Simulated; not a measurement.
Ionisation ladder of promethium, from Pm XL to Pm XLVI. Each ion is in the ground configuration listed by NIST, and IE = E(next ion) - E(this ion). Method: Dirac Kohn-Sham, LDA (Slater exchange, Perdew-Wang correlation), spin-unpolarised, spherical densities, point nucleus; open shells are shared between the two j in proportion to 2j + 1; computed with a radial shooting solver on a logarithmic mesh with Libxc functionals.

species   configuration  E (hartree)  IE, Delta-SCF (eV)  IE, NIST (eV)    kind  error (eV)
Pm XL          [Ar] 3d4   -8856.4538              2875.4           2892  theory       -16.6
Pm XLI         [Ar] 3d3   -8750.7866              2982.7           2997  theory       -14.3
Pm XLII        [Ar] 3d2   -8641.1731              3091.5           3112  theory       -20.5
Pm XLIII       [Ar] 3d1   -8527.5625              3201.6           3219  theory       -17.4
Pm XLIV            [Ar]   -8409.9055              3571.2           3519  theory       +52.2
Pm XLV     [Ne] 3s2 3p5   -8278.6675              3670.3           3613  theory       +57.3
Pm XLVI    [Ne] 3s2 3p4   -8143.7874              3770.0           3718  theory       +52.0

Reference values: NIST Atomic Spectra Database (exp. = measured, semi-emp. = semi-empirical, theory = theoretical value adopted there). The ionisation energy per charge of the ion left behind rises most, in proportion, at Pm XLIV ([Ar]), from 74.456 to 81.163 eV. Spin polarisation and multiplet splitting are left out, so open shells lie too high by an amount that depends on their filling. Sharing an open shell by 2j + 1 raises it above the true ground level by a part of the spin-orbit splitting, which enters the differences from NIST.

Beside tabulated values, note that spin-unpolarised runs miss the spin-polarisation part of the exchange energy of open shells.

Run times: 8 timed runs behind this took 0.06 to 3.3 s of wall time each (median 0.08 s), on one thread (processor not recorded).
